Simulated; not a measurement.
A set of 12 reactions (ligand exchange), with CCSD(T)/CBS values in kJ/mol:

```json
{"reaction": "`BB1C=C1` + `CS[SiH2]O` → `BO[SiH2]SC` + `B1C=C1`", "ΔE": "-126.1"}
{"reaction": "`FB(F)N[SiH3]` + `C[O][GeH]([OH])[Cl]` → `C[O][GeH]([Cl])[O][SiH3]` + `NB(F)F`", "ΔE": "-58.6"}
{"reaction": "`BN[SiH2]C` + `CNC` → `C[SiH2]N(C)C` + `BN`", "ΔE": "-3.9"}
{"reaction": "`[OH][AlH][SiH2]O` + `N=C=O` → `O=C=N[SiH2]O` + `[OH][AlH2]`", "ΔE": "-118.3"}
{"reaction": "`CC(N)BF` + `C[NH][GeH3]` → `C[N]([GeH3])BF` + `CCN`", "ΔE": "-145.7"}
{"reaction": "`F[SiH](Cl)S[SiH2]Cl` + `C[SiH](S)Cl` → `C[Si@@H](Cl)S[Si@@H](F)Cl` + `S[SiH2]Cl`", "ΔE": "-6.1"}
{"reaction": "`[SiH3]C=S` + `C[AsH]C` → `C[As](C)[SiH3]` + `C=S`", "ΔE": "-30.7"}
{"reaction": "`BN[SiH2]C` + `[SH][SbH2]` → `C[SiH2][S][SbH2]` + `BN`", "ΔE": "-24.8"}
{"reaction": "`OBN[SiH3]` + `OC(F)F` → `FC(F)O[SiH3]` + `NBO`", "ΔE": "-33.8"}
{"reaction": "`OB[SiH2][SiH2]F` + `NCS` → `OBNCS` + `F[SiH2][SiH3]`", "ΔE": "-134.7"}
{"reaction": "`CCS[SiH2]C` + `OB(O)O` → `C[SiH2]OB(O)O` + `CCS`", "ΔE": "-38.1"}
{"reaction": "`[SiH3]B[CH2][SnH3]` + `OCS` → `[SiH3]BOCS` + `[CH3][SnH3]`", "ΔE": "-105.3"}
```

Calculated with an electronic-structure code (gas phase, PBE0-D4/def2-TZVP geometries, no zero-point term in ΔE). CBS: MP2 limit from def2 TZ/QZ plus the TZ coupled-cluster correction, frozen cores. This one scheme is used for every species. Functionals use def2-TZVPP. B3LYP here is the variant with VWN-RPA as its local correlation; programs differ in this. def2 core potentials past Kr. For As, Ge, Sb, Sn outer-core shells are correlated without core-valence functions, which leaves a few kJ/mol of doubt a bond. Scalar relativity is left out up to krypton. Each species was taken in one conformer, which may not be the lowest.

Question: Give the mean, mean absolute and largest difference (level minus CCSD(T)/CBS, kJ/mol) for: PBE-D4, PBE0-D4, B3LYP-D4, ωB97M-V, B2PLYP, PBE0, B3LYP, HF/def2-TZVPP, CCSD/def2-TZVPP, CCSD(T)/def2-TZVPP, HF/def2-QZVPP, HF/CBS(def2), MP2/CBS(def2), CCSD/CBS(def2). (Estimate.)

Answer: the program gave:
```csv
level,mean,mean absolute,largest
PBE-D4,5.0,7.6,25.7
PBE0-D4,2.8,4.9,14.4
B3LYP-D4,-2.1,2.7,-11.3
ωB97M-V,-1.2,2.3,-5.7
B2PLYP,-2.1,3.9,-14.5
PBE0,3.6,4.7,14.5
B3LYP,-0.7,4.8,-18.6
HF/def2-TZVPP,-6.3,12.4,-27.3
CCSD/def2-TZVPP,-1.4,3.0,-8.8
CCSD(T)/def2-TZVPP,-1.0,1.8,-6.5
HF/def2-QZVPP,-6.5,13.1,-27.5
HF/CBS(def2),-6.6,13.2,-27.6
MP2/CBS(def2),-2.1,3.5,-12.0
CCSD/CBS(def2),-0.5,1.7,-3.7
```

The largest T1 diagnostic in the set is 0.018, for `N=C=O` (customary mark 0.02).

CCSD(T)/CBS is a level of theory with its own doubt, and the functionals carry their triple-zeta basis error, so these figures describe this set and don't rank the functionals.

Wall-clock times of runs on species here (4 to 16 atoms): PBE0-D4/def2-TZVPP single point (46 runs), 0.6 to 6 s each on 2 to 4 threads, plus one NVIDIA H100 GPU for 6 of the runs; B97M-V/def2-TZVPP single point (34 runs), 1.8 to 15 s each on 2 to 4 threads, plus one NVIDIA H100 GPU for one of the runs; CCSD(T)/def2-QZVPP single point (8 runs), 6.5 s to 4.5 min each on 2 threads, plus one NVIDIA H100 GPU for 3 of the runs; PBE0-D4/def2-TZVP vibrational analysis (34 runs), 9 s to 3.9 min each on 2 to 4 threads, plus one NVIDIA H100 GPU for one of the runs. They ran on various AMD EPYC, Arm Neoverse and Intel Xeon processors (where recorded). Some hosts and some GPUs were shared with other jobs. The program was a development build.
